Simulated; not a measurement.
## Nudged elastic band run: H6O2Sn

Input:

```yaml
crystal:
  periodic: [false, false, false]
  atoms:
    - { symbol: Sn, position_ang: [-0.074708, -0.404002, -0.061746] }
    - { symbol: H, position_ang: [-0.301256, -1.027011, 1.500743] }
    - { symbol: H, position_ang: [1.542754, -0.324486, -0.576586] }
    - { symbol: O, position_ang: [-0.816617, 1.443919, -0.145256] }
    - { symbol: H, position_ang: [-1.627162, 1.571001, -0.612482] }
    - { symbol: H, position_ang: [-1.017668, -1.283254, -1.197305] }
    - { symbol: O, position_ang: [1.073337, 1.83905, 1.762403] }
    - { symbol: H, position_ang: [1.817322, 2.325766, 1.442172] }
    - { symbol: H, position_ang: [0.326898, 2.153316, 1.260856] }
basis:
  gaussian: { orbitals: def2-SVP }
hamiltonian:
  xc: hf
neb:
  order_check: false
  images: 5
  f_tol: 0.05
  max_iterations: 60
  final_atoms:
    - { symbol: Sn, position_ang: [0.41171992, 0.21246188, -0.87120638] }
    - { symbol: H, position_ang: [-0.56715321, 0.83594624, 3.96425925] }
    - { symbol: H, position_ang: [1.69627147, 0.33485572, -1.97404236] }
    - { symbol: O, position_ang: [-0.8719718, 1.5789989, -1.44431223] }
    - { symbol: H, position_ang: [-1.65519023, 1.71207548, -0.93251099] }
    - { symbol: H, position_ang: [-0.3336497, -1.30245596, -0.69828188] }
    - { symbol: O, position_ang: [0.99833757, 0.68512035, 0.94334324] }
    - { symbol: H, position_ang: [1.45820361, 1.50025921, 1.07312267] }
    - { symbol: H, position_ang: [-0.21366763, 0.73703717, 3.31242769] }
  initial_path:
    images:
      - { positions_ang: [[-0.074708, -0.404002, -0.061746], [-0.301256, -1.027011, 1.500743], [1.542754, -0.324486, -0.576586], [-0.816617, 1.443919, -0.145256], [-1.627162, 1.571001, -0.612482], [-1.017668, -1.283254, -1.197305], [1.073337, 1.83905, 1.762403], [1.817322, 2.325766, 1.442172], [0.326898, 2.153316, 1.260856]] }
      - { positions_ang: [[-0.05106944, -0.25047802, -0.07101267], [-0.22694438, -0.75435502, 1.6612177], [1.58054458, -0.18879306, -0.58806042], [-0.83220929, 1.54663303, -0.28402175], [-1.69079328, 1.5737632, -0.68912501], [-0.95740695, -1.27340287, -1.08887646], [1.00415947, 1.8576704, 1.47370864], [1.75500845, 2.09209784, 1.46095498], [0.34161084, 1.69116349, 1.49801398]] }
      - { positions_ang: [[-0.02743087, -0.09695404, -0.08027934], [-0.15263276, -0.48169904, 1.8216924], [1.61833515, -0.05310013, -0.59953483], [-0.84780158, 1.64934706, -0.42278751], [-1.75442456, 1.5765254, -0.76576802], [-0.8971459, -1.26355173, -0.98044791], [0.93498194, 1.87629081, 1.18501429], [1.6926949, 1.85842968, 1.47973797], [0.35632368, 1.22901098, 1.73517196]] }
      - { positions_ang: [[-0.00379231, 0.05656995, -0.08954601], [-0.07832114, -0.20904306, 1.98216709], [1.65612573, 0.08259281, -0.61100925], [-0.86339387, 1.75206109, -0.56155326], [-1.81805584, 1.57928761, -0.84241103], [-0.83688486, -1.2537006, -0.87201937], [0.86580441, 1.89491121, 0.89631993], [1.63038134, 1.62476152, 1.49852095], [0.37103653, 0.76685848, 1.97232994]] }
      - { positions_ang: [[0.13471177, 0.10853393, -0.35009947], [-0.24126517, 0.13928671, 2.64286448], [1.66950765, 0.16668044, -1.06535362], [-0.86625318, 1.69437369, -0.85580625], [-1.7637673, 1.62355023, -0.87244435], [-0.6691398, -1.26995238, -0.81410687], [0.90998213, 1.49164759, 0.91199436], [1.57298877, 1.58326075, 1.35672153], [0.17613514, 0.75691804, 2.41902919]] }
      - { positions_ang: [[0.27321585, 0.16049791, -0.61065292], [-0.40420919, 0.48761648, 3.30356186], [1.68288956, 0.25076808, -1.51969799], [-0.86911249, 1.6366863, -1.15005924], [-1.70947877, 1.66781286, -0.90247767], [-0.50139475, -1.28620417, -0.75619438], [0.95415985, 1.08838397, 0.9276688], [1.51559619, 1.54175998, 1.2149221], [-0.01876624, 0.74697761, 2.86572844]] }
      - { positions_ang: [[0.41171992, 0.21246188, -0.87120638], [-0.56715321, 0.83594624, 3.96425925], [1.69627147, 0.33485572, -1.97404236], [-0.8719718, 1.5789989, -1.44431223], [-1.65519023, 1.71207548, -0.93251099], [-0.3336497, -1.30245596, -0.69828188], [0.99833757, 0.68512035, 0.94334324], [1.45820361, 1.50025921, 1.07312267], [-0.21366763, 0.73703717, 3.31242769]] }
```

Launched with:

```bash
$ dft run input.yaml --threads 1 --pin off --max-ram 2048MiB --backend cpu --events-out ev --progress --plain --runs-dir out
```

Output, in part (warnings, iteration lines):

```
NEB end point (image 0): max|allowed force component| = 5.851e-3 eV/Å (the criterion of neb.relax_end_points is 1.000e-2)
NEB end point (image 6): max|allowed force component| = 1.233e-2 eV/Å (the criterion of neb.relax_end_points is 1.000e-2)
NEB iter   1: max|band force component| = 4.078e1 eV/Å  barrier→ = 6.6234 eV  barrier← = 6.1536 eV  Δτ_max = 0.2000 Å  (224 SCF iters)
NEB iter   2: max|band force component| = 7.625e0 eV/Å  barrier→ = 3.7360 eV  barrier← = 3.2662 eV  Δτ_max = 0.2000 Å  (160 SCF iters)
NEB iter   3: max|band force component| = 3.164e0 eV/Å  barrier→ = 2.8399 eV  barrier← = 2.3701 eV  Δτ_max = 0.2000 Å  (164 SCF iters)
NEB iter   4: max|band force component| = 1.563e0 eV/Å  barrier→ = 2.3174 eV  barrier← = 1.8476 eV  Δτ_max = 0.2000 Å  (164 SCF iters)
NEB iter   5: max|band force component| = 2.016e0 eV/Å  barrier→ = 2.0609 eV  barrier← = 1.5911 eV  Δτ_max = 0.1001 Å  (158 SCF iters)
NEB iter   6: max|band force component| = 3.996e0 eV/Å  barrier→ = 1.9657 eV  barrier← = 1.4959 eV  Δτ_max = 0.0511 Å  (149 SCF iters)
NEB iter   7: max|band force component| = 3.527e0 eV/Å  barrier→ = 1.8988 eV  barrier← = 1.4290 eV  Δτ_max = 0.0499 Å  (151 SCF iters)
NEB iter   8: max|band force component| = 2.948e0 eV/Å  barrier→ = 1.8426 eV  barrier← = 1.3728 eV  Δτ_max = 0.1030 Å  (130 SCF iters)
NEB iter   9: max|band force component| = 1.286e0 eV/Å  barrier→ = 1.6596 eV  barrier← = 1.1898 eV  Δτ_max = 0.2000 Å  (136 SCF iters)
NEB iter  10: max|band force component| = 5.813e-1 eV/Å  barrier→ = 1.3245 eV  barrier← = 0.8547 eV  Δτ_max = 0.1993 Å  (145 SCF iters)
NEB iter  11: max|band force component| = 6.154e-1 eV/Å  barrier→ = 1.1585 eV  barrier← = 0.6887 eV  Δτ_max = 0.1006 Å  (145 SCF iters)
NEB iter  12: max|band force component| = 5.672e-1 eV/Å  barrier→ = 1.1152 eV  barrier← = 0.6454 eV  Δτ_max = 0.0987 Å  (134 SCF iters)
NEB iter  13: max|band force component| = 1.107e0 eV/Å  barrier→ = 1.0737 eV  barrier← = 0.6039 eV  CI = image 2  Δτ_max = 0.0997 Å  (134 SCF iters)
NEB iter  14: max|band force component| = 2.446e0 eV/Å  barrier→ = 1.4492 eV  barrier← = 0.9794 eV  CI = image 2  Δτ_max = 0.0501 Å  (132 SCF iters)
NEB iter  15: max|band force component| = 2.397e0 eV/Å  barrier→ = 1.5453 eV  barrier← = 1.0755 eV  CI = image 2  Δτ_max = 0.1000 Å  (118 SCF iters)
NEB iter  16: max|band force component| = 2.528e0 eV/Å  barrier→ = 1.6506 eV  barrier← = 1.1808 eV  CI = image 2  Δτ_max = 0.1959 Å  (125 SCF iters)
NEB iter  17: max|band force component| = 2.655e0 eV/Å  barrier→ = 1.6494 eV  barrier← = 1.1796 eV  CI = image 2  Δτ_max = 0.2000 Å  (138 SCF iters)
NEB iter  18: max|band force component| = 2.567e0 eV/Å  barrier→ = 1.8826 eV  barrier← = 1.4128 eV  CI = image 2  Δτ_max = 0.1986 Å  (136 SCF iters)
NEB iter  19: max|band force component| = 2.666e0 eV/Å  barrier→ = 2.2582 eV  barrier← = 1.7884 eV  CI = image 2  Δτ_max = 0.2000 Å  (134 SCF iters)
NEB iter  20: max|band force component| = 1.448e0 eV/Å  barrier→ = 2.4284 eV  barrier← = 1.9586 eV  CI = image 2  Δτ_max = 0.2000 Å  (136 SCF iters)
NEB iter  21: max|band force component| = 1.058e0 eV/Å  barrier→ = 2.5071 eV  barrier← = 2.0373 eV  CI = image 2  Δτ_max = 0.0870 Å  (127 SCF iters)
NEB iter  22: max|band force component| = 6.991e-1 eV/Å  barrier→ = 2.3823 eV  barrier← = 1.9125 eV  CI = image 2  Δτ_max = 0.1579 Å  (123 SCF iters)
NEB iter  23: max|band force component| = 1.288e0 eV/Å  barrier→ = 2.2168 eV  barrier← = 1.7470 eV  CI = image 2  Δτ_max = 0.1458 Å  (124 SCF iters)
NEB iter  24: max|band force component| = 1.601e0 eV/Å  barrier→ = 2.0179 eV  barrier← = 1.5481 eV  CI = image 2  Δτ_max = 0.1990 Å  (167 SCF iters)
NEB iter  25: max|band force component| = 1.677e0 eV/Å  barrier→ = 1.9176 eV  barrier← = 1.4478 eV  CI = image 2  Δτ_max = 0.2000 Å  (165 SCF iters)
NEB iter  26: max|band force component| = 1.271e0 eV/Å  barrier→ = 2.6451 eV  barrier← = 2.1753 eV  CI = image 2  Δτ_max = 0.1987 Å  (150 SCF iters)
NEB iter  27: max|band force component| = 9.933e-1 eV/Å  barrier→ = 2.7208 eV  barrier← = 2.2510 eV  CI = image 2  Δτ_max = 0.0996 Å  (152 SCF iters)
NEB iter  28: max|band force component| = 7.609e-1 eV/Å  barrier→ = 2.5671 eV  barrier← = 2.0973 eV  CI = image 2  Δτ_max = 0.1973 Å  (148 SCF iters)
NEB iter  29: max|band force component| = 1.315e0 eV/Å  barrier→ = 2.4812 eV  barrier← = 2.0114 eV  CI = image 2  Δτ_max = 0.1967 Å  (153 SCF iters)
NEB iter  30: max|band force component| = 1.395e0 eV/Å  barrier→ = 2.3139 eV  barrier← = 1.8441 eV  CI = image 2  Δτ_max = 0.1187 Å  (151 SCF iters)
NEB iter  31: max|band force component| = 1.467e0 eV/Å  barrier→ = 2.4524 eV  barrier← = 1.9826 eV  CI = image 2  Δτ_max = 0.0582 Å  (155 SCF iters)
NEB iter  32: max|band force component| = 1.404e0 eV/Å  barrier→ = 2.4281 eV  barrier← = 1.9583 eV  CI = image 2  Δτ_max = 0.1023 Å  (146 SCF iters)
NEB iter  33: max|band force component| = 8.777e-1 eV/Å  barrier→ = 2.3665 eV  barrier← = 1.8967 eV  CI = image 2  Δτ_max = 0.0658 Å  (146 SCF iters)
NEB iter  34: max|band force component| = 3.799e-1 eV/Å  barrier→ = 2.3388 eV  barrier← = 1.8690 eV  CI = image 2  Δτ_max = 0.0837 Å  (147 SCF iters)
NEB iter  35: max|band force component| = 6.018e-1 eV/Å  barrier→ = 2.3160 eV  barrier← = 1.8462 eV  CI = image 2  Δτ_max = 0.0966 Å  (148 SCF iters)
NEB iter  36: max|band force component| = 7.456e-1 eV/Å  barrier→ = 2.2755 eV  barrier← = 1.8057 eV  CI = image 2  Δτ_max = 0.0774 Å  (152 SCF iters)
NEB iter  37: max|band force component| = 1.208e0 eV/Å  barrier→ = 2.1917 eV  barrier← = 1.7219 eV  CI = image 2  Δτ_max = 0.1161 Å  (156 SCF iters)
NEB iter  38: max|band force component| = 1.884e0 eV/Å  barrier→ = 2.2191 eV  barrier← = 1.7493 eV  CI = image 2  Δτ_max = 0.1202 Å  (155 SCF iters)
NEB iter  39: max|band force component| = 1.563e0 eV/Å  barrier→ = 2.3691 eV  barrier← = 1.8993 eV  CI = image 2  Δτ_max = 0.1183 Å  (155 SCF iters)
NEB iter  40: max|band force component| = 1.926e0 eV/Å  barrier→ = 2.2059 eV  barrier← = 1.7361 eV  CI = image 2  Δτ_max = 0.1164 Å  (156 SCF iters)
NEB iter  41: max|band force component| = 1.868e0 eV/Å  barrier→ = 2.1376 eV  barrier← = 1.6678 eV  CI = image 2  Δτ_max = 0.1596 Å  (149 SCF iters)
NEB iter  42: max|band force component| = 2.467e0 eV/Å  barrier→ = 1.8061 eV  barrier← = 1.3363 eV  CI = image 2  Δτ_max = 0.1937 Å  (155 SCF iters)
NEB iter  43: max|band force component| = 2.623e0 eV/Å  barrier→ = 1.5433 eV  barrier← = 1.0735 eV  CI = image 2  Δτ_max = 0.2000 Å  (157 SCF iters)
NEB iter  44: max|band force component| = 3.019e0 eV/Å  barrier→ = 1.9029 eV  barrier← = 1.4331 eV  CI = image 2  Δτ_max = 0.0991 Å  (154 SCF iters)
NEB iter  45: max|band force component| = 3.310e0 eV/Å  barrier→ = 1.7275 eV  barrier← = 1.2577 eV  CI = image 2  Δτ_max = 0.1945 Å  (148 SCF iters)
NEB iter  46: max|band force component| = 3.540e0 eV/Å  barrier→ = 1.4208 eV  barrier← = 0.9510 eV  CI = image 2  Δτ_max = 0.1944 Å  (155 SCF iters)
NEB iter  47: max|band force component| = 3.475e0 eV/Å  barrier→ = 1.0969 eV  barrier← = 0.6271 eV  CI = image 2  Δτ_max = 0.1930 Å  (150 SCF iters)
NEB iter  48: max|band force component| = 3.550e0 eV/Å  barrier→ = 0.9705 eV  barrier← = 0.5007 eV  CI = image 3  Δτ_max = 0.2000 Å  (152 SCF iters)
NEB iter  49: max|band force component| = 3.458e0 eV/Å  barrier→ = 0.9858 eV  barrier← = 0.5160 eV  CI = image 3  Δτ_max = 0.1022 Å  (157 SCF iters)
NEB iter  50: max|band force component| = 2.494e0 eV/Å  barrier→ = 0.9982 eV  barrier← = 0.5284 eV  CI = image 3  Δτ_max = 0.1032 Å  (153 SCF iters)
NEB iter  51: max|band force component| = 2.428e0 eV/Å  barrier→ = 1.0070 eV  barrier← = 0.5372 eV  CI = image 3  Δτ_max = 0.1004 Å  (153 SCF iters)
NEB iter  52: max|band force component| = 8.799e-1 eV/Å  barrier→ = 0.9788 eV  barrier← = 0.5090 eV  CI = image 3  Δτ_max = 0.1986 Å  (155 SCF iters)
NEB iter  53: max|band force component| = 2.128e0 eV/Å  barrier→ = 0.9545 eV  barrier← = 0.4847 eV  CI = image 3  Δτ_max = 0.0998 Å  (154 SCF iters)
NEB iter  54: max|band force component| = 8.329e-1 eV/Å  barrier→ = 0.9451 eV  barrier← = 0.4753 eV  CI = image 3  Δτ_max = 0.1990 Å  (155 SCF iters)
NEB iter  55: max|band force component| = 1.085e0 eV/Å  barrier→ = 0.9347 eV  barrier← = 0.4649 eV  CI = image 3  Δτ_max = 0.2000 Å  (154 SCF iters)
NEB iter  56: max|band force component| = 1.472e0 eV/Å  barrier→ = 0.9562 eV  barrier← = 0.4864 eV  CI = image 3  Δτ_max = 0.1994 Å  (155 SCF iters)
NEB iter  57: max|band force component| = 2.056e0 eV/Å  barrier→ = 1.1035 eV  barrier← = 0.6337 eV  CI = image 3  Δτ_max = 0.2000 Å  (157 SCF iters)
NEB iter  58: max|band force component| = 2.860e0 eV/Å  barrier→ = 1.6804 eV  barrier← = 1.2106 eV  CI = image 3  Δτ_max = 0.2000 Å  (149 SCF iters)
NEB iter  59: max|band force component| = 3.051e0 eV/Å  barrier→ = 1.8774 eV  barrier← = 1.4076 eV  CI = image 3  Δτ_max = 0.2000 Å  (163 SCF iters)
NEB iter  60: max|band force component| = 2.971e0 eV/Å  barrier→ = 2.5762 eV  barrier← = 2.1064 eV  CI = image 3  Δτ_max = 0.1998 Å  (151 SCF iters)
Error: NEB band did not converge after 60 iterations: max|band force component| = 2.97e0 eV/Å (threshold 5.0e-2); raise `neb.max_iterations` in a new run, which can start from the last band evaluated (`neb.initial_path`, with `crystal.atoms` and `neb.final_atoms` set to its first and last images), …
```

It did not converge within its limit. The band didn't meet its force threshold, so its energies are provisional: the largest band force was still 2.97 eV/Å, and over the last iterations the top moved between 1.68 and 2.58 eV. Neighbouring images lie up to 2.0 Å apart, so the band is torn or far too coarse. The orbitals stay closed-shell, which can raise the energy where a bond breaks towards radicals; this wasn't checked here.

Final band (atoms are numbered from 1 in the order of the input):

| image | path coordinate (Å) | energy (kcal/mol) | Sn1–H2 (Å) | O7–H9 (Å) | Sn1–O7 (Å) |
| --- | --- | --- | --- | --- | --- |
| 0 | 0.00 | 0.0 | 1.70 | 0.95 | 3.11 |
| 1 | 1.99 | 0.4 | 1.70 | 0.95 | 3.10 |
| 2 | 3.99 | 14.8 | 1.76 | 0.95 | 2.91 |
| 3 | 5.96 | 59.4 | 3.18 | 1.16 | 2.15 |
| 4 | 7.70 | 11.2 | 4.25 | 2.45 | 1.97 |
| 5 | 9.45 | 10.8 | 5.07 | 2.65 | 1.96 |
| 6 | 11.20 | 10.8 | 4.97 | 2.66 | 1.96 |

The run took 8.8 min on 1 thread of Arm Neoverse V1 (shared host), peak memory 0.17 GiB.
